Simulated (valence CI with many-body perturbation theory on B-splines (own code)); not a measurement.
The numbers below are computed, except where a source is named.
# A CI+MBPT run for Pa¹⁹⁺

Method: relativistic CI+MBPT: four valence electrons over a frozen Dirac-Fock core [Xe] 4f14, a basis of 6 s, 6 p, 5 d, 5 f, 1 g functions for each j, with the one-electron correlation potential Σ1 (screened to all orders), the two-electron term Σ2, the three-electron term Σ3, Breit, model QED; selected single and double excitations, second order for the rest, scaled by the run's own slope (own B-spline code, finite nucleus).

Command, and the settings that its task file holds:

```sh
python run_cv.py task.json out
```

```
atom Pa  Z=91  mass_number=231  rms_radius_fm=5.6995
core [Xe] 4f14
valence 5d4
avg = 1
basis = S
breit = 1
cap = 10000
capref = 1200
cscale = 1
de = 0.0
dress = 0
eps = 2e-08
extrap = 1
h = 0.27
hh = 1
l2 = 3
lcore = 6
maxit = 60
n2 = 5
natural = 1
nlev = 20
nno = [3, 3, 3, 3, 1]
nroot = 26
nsp = [3, 3, 2, 2, 0]
pt2 = 1
qed = 1
rpa = 1
s1 = 1
s2 = -1
s3 = 1
screen = 1
tol = 2e-05
whole = 1
```

It took 38 s on 1 thread of AMD EPYC 9R45 96-Core Processor (Zen 5), with other jobs on the host.

Log. The first blocks belong to the next ion, which gives the ionisation energy. Fields: 2J, parity (1 odd), roots, reference size, generating configurations, candidates as configurations/state functions, variational space P, stored matrix elements, Davidson steps; e2 is the range of second-order energies in hartree. The first line gives the box (bohr), its intervals, the orbitals and the steps of their self-consistent field. Window is the range of levels sought, series limit the energy at which the first omitted orbital would enter, core excitation an estimate of the first excitation out of the core, left out the lowest levels not solved, and shifts from estimates the range by which levels moved from their first estimate, all in cm⁻¹.

```
rmax 9.4 intervals 61 orbitals 40 references ['5d4', '5d3 6s', '5d3 5f', '5d3 6p'] scf 5 t 1.1
2J=3 par=0 roots 2 ref 39 generators 6 cand 1443/3519 P 428/999 nnz 0 it 0
2J=3 par=0 roots 2 ref 39 generators 10 cand 1674/4043 P 788/1932 nnz 0 it 5
   second order: generators 20 cand 2449/5630 e2 -0.00001 -0.00001
reference levels 556, estimated 32, window 224185 1/cm; series limit 1811303, core excitation 746338
2J=0 par=0 roots 4 ref 17 generators 10 cand 2701/6265 P 1133/2268 nnz 0 it 5
2J=0 par=0 roots 4 ref 17 generators 17 cand 4903/11316 P 1877/4281 nnz 1.8e+06 it 7
   second order: generators 42 cand 9752/22059 e2 -0.00004 -0.00002
2J=2 par=0 roots 4 ref 36 generators 9 cand 3165/18966 P 709/3530 nnz 2.8e+06 it 5
2J=2 par=0 roots 4 ref 36 generators 15 cand 6036/39049 P 1506/8750 nnz 1e+07 it 8
   second order: generators 43 cand 10699/67711 e2 -0.00006 -0.00004
2J=4 par=0 roots 6 ref 51 generators 11 cand 3345/29079 P 532/3558 nnz 3e+06 it 5
2J=4 par=0 roots 6 ref 51 generators 17 cand 5447/50259 P 1352/9991 nnz 1.5e+07 it 8
   second order: generators 48 cand 11214/101392 e2 -0.00012 -0.00006
2J=8 par=0 roots 6 ref 42 generators 11 cand 3325/32431 P 490/3526 nnz 2.9e+06 it 8
2J=8 par=0 roots 6 ref 42 generators 18 cand 6712/72852 P 1275/9999 nnz 1.6e+07 it 8
   second order: generators 50 cand 11496/118357 e2 -0.00013 -0.00006
2J=6 par=0 roots 5 ref 49 generators 9 cand 3346/33150 P 461/3567 nnz 3.1e+06 it 5
2J=6 par=0 roots 5 ref 49 generators 14 cand 4568/47475 P 1199/9996 nnz 1.6e+07 it 8
   second order: generators 45 cand 11293/117107 e2 -0.00011 -0.00008
2J=10 par=0 roots 2 ref 25 generators 5 cand 2821/25588 P 518/3529 nnz 3.2e+06 it 4
2J=10 par=0 roots 2 ref 25 generators 11 cand 4391/41768 P 1036/8039 nnz 1.1e+07 it 5
   second order: generators 30 cand 9001/84951 e2 -0.00006 -0.00006
2J=12 par=0 roots 2 ref 14 generators 5 cand 2508/19072 P 735/3503 nnz 2.9e+06 it 4
2J=12 par=0 roots 2 ref 14 generators 11 cand 3954/32365 P 1080/6420 nnz 6.6e+06 it 5
   second order: generators 27 cand 8385/66773 e2 -0.00005 -0.00005
left out: unestimated 321652, estimated 268361, shifts from estimates -97 to 21
operators 4.0
```

The Davidson iterations converged. The settings are bad on purpose, so the numbers may not be properties of the ion.

No measured levels were compared; by estimate terms of the open shell hold to 2 to 4 % of their energy, and close levels can change places. Only levels of the ground parity were solved; by the run's estimate the other parity begins above the list, which can be wrong where configurations are misplaced.

* Valence energy: -73.93315 hartree
* Ionisation energy: 458.6 eV (NIST: 460 ± 4 eV (theoretical))
* Reference configurations for the orbitals: 5d4, 5d3 6s, 5d3 5f, 5d3 6p
* Radial orbitals: 40
* Box radius: 9.422 bohr
* Largest variational space: 9999
* Lowest levels: (5d3/2^4) J=0 0.0, (5d3/2^3 5d5/2) J=1 58535, (5d3/2^3 5d5/2) J=2 82058, (5d3/2^3 5d5/2) J=4 84188, (5d3/2^3 5d5/2) J=3 89965, (5d3/2^2 5d5/2^2) J=0 [a] 132140, (5d3/2^2 5d5/2^2) J=2 [a] 137410, (5d3/2^2 5d5/2^2) J=4 [a] 141140, (5d3/2^2 5d5/2^2) J=3 [a] 143360, (5d3/2^2 5d5/2^2) J=5 154830, (5d3/2^2 5d5/2^2) J=1 155100, (5d3/2^2 5d5/2^2) J=6 162770, (5d3/2^2 5d5/2^2) J=3 [b] 166140, (5d3/2^2 5d5/2^2) J=2 [b] 167100 cm⁻¹

Levels are named by their leading jj configuration (3d3/2^4 stands for four electrons in 3d with j = 3/2), which in mixed levels can hold well under half, so a name can repeat and another be missing. Letters in brackets count levels of one name in rising energy.
